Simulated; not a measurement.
Values are calculated unless marked as measured or tabulated.
Initial-state core-level shifts of neutral berkelium when its valence configuration changes from [Rn] 5f9 7s2. Code: a radial shooting solver on a logarithmic mesh with Libxc functionals. Model: Dirac Kohn-Sham, PBE, spin-unpolarised, spherical densities, finite nucleus; open shells are shared between the two j in proportion to 2j + 1; Fermi nuclear charge, rms radius 5.82 fm (estimated from 0.836 A^(1/3) + 0.57 fm). Shifts are changes of the shell-averaged eigenvalues in eV (positive: less bound); the change of the density at the nucleus, which sets a Mossbauer isomer shift, is in e/bohr^3, on a base of 9.453e+06.

| valence | 3s | 4s | 4p | 5s | density at nucleus |
|---|---|---|---|---|---|
| 5f7 7s2 7p2 | -16.534 | -16.437 | -16.417 | -16.244 | +593.6 |
| 5f9 6d1 7s1 | +0.186 | +0.187 | +0.188 | +0.197 | -200.5 |
| 5f9 7s1 7p1 | -1.614 | -1.617 | -1.617 | -1.621 | -175.3 |
| 5f9 7p2 | -3.051 | -3.057 | -3.058 | -3.064 | -385.8 |
| 5f8 6d1 7s2 | -5.297 | -5.267 | -5.260 | -5.206 | +197.3 |
| 5f9 6d0.5 7s1.5 | +0.122 | +0.122 | +0.123 | +0.127 | -102.0 |
| 5f8 7s2 7p1 | -7.831 | -7.802 | -7.795 | -7.749 | +273.1 |
| 5f6 7s2 7p3 | -25.929 | -25.720 | -25.680 | -25.288 | +951.2 |

Run times: 9 timed runs behind this took 0.2 to 0.23 s of wall time each (median 0.21 s), on one thread (processor not recorded).
